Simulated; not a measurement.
`CC[SiH](C)F` + `CO[Si]O` → `CO[Si]OC` + `CC[SiH2]F`  (substitution at a C–Si bond)

Gas-phase electronic energies from the program, PBE0-D4/def2-TZVP geometries. CCSD(T)/CBS adds triple-zeta CCSD(T) − MP2 to the extrapolated MP2 energy (def2 sets, frozen cores). This one scheme is used for every species. Functionals use def2-TZVPP. HSE06 is defined as in plane-wave codes. One conformer a species, not always the lowest.

**Question.** Is it downhill or uphill in electronic energy at CCSD(T)/CBS, and by how much? (An estimate is asked.)

**Answer.** The calculation gave: Uphill: ΔE = +120.0 kJ/mol.

**Question.** What do these levels give: PBE-D4, HSE06-D4, ωB97M-V, BLYP, CCSD/def2-TZVPP, SCS-MP2/def2-QZVPP? (Estimate.)

**Answer.** The program gave: PBE-D4 114.2, HSE06-D4 117.5, ωB97M-V 119.0, BLYP 105.1, CCSD/def2-TZVPP 116.8, SCS-MP2/def2-QZVPP 116.5 kJ/mol.

**Question.** What do rigid-rotor, harmonic-oscillator terms from PBE0-D4/def2-TZVP frequencies (298.15 K, 1 bar) make of the CCSD(T)/CBS value? (Best estimate.)

**Answer.** The calculation gave: ΔZPE = -1.2 kJ/mol, ΔH = +119.0 kJ/mol, ΔS = 5 J/(mol·K), ΔG = +117.5 kJ/mol.

Largest T1 diagnostic among the species: 0.014.

In def2-TZVPP, CCSD(T) changes the Hartree–Fock value by +13.7 kJ/mol (the triples alone add +0.7 kJ/mol) and MP2 changes it by +19.5 kJ/mol. From BLYP to BHLYP (50 % exact exchange), in def2-TZVPP and without D4, ΔE moves by +4.8 kJ/mol. Leaving LDA and LC-ωPBE aside and taking each functional with its dispersion term where it has one, the values, not all of them listed here, spread over 17.6 kJ/mol, from BLYP-D4 to PBE-QIDH. LDA lies +3.2 kJ/mol from PBE without D4.

Wall-clock times of runs on species here (8 to 14 atoms): BLYP-D4/def2-TZVPP single point (4 runs), 0.9 to 2.2 s each on 2 to 4 threads; PBE0-D4/def2-TZVP vibrational analysis (4 runs), 81 s to 2.4 min each on 2 to 4 threads, plus one NVIDIA H100 GPU for one of the runs. They ran on AMD EPYC 7R13 or AMD EPYC 9R45 (where recorded). Some hosts and some GPUs were shared, so the times are rough. The program was a development build.
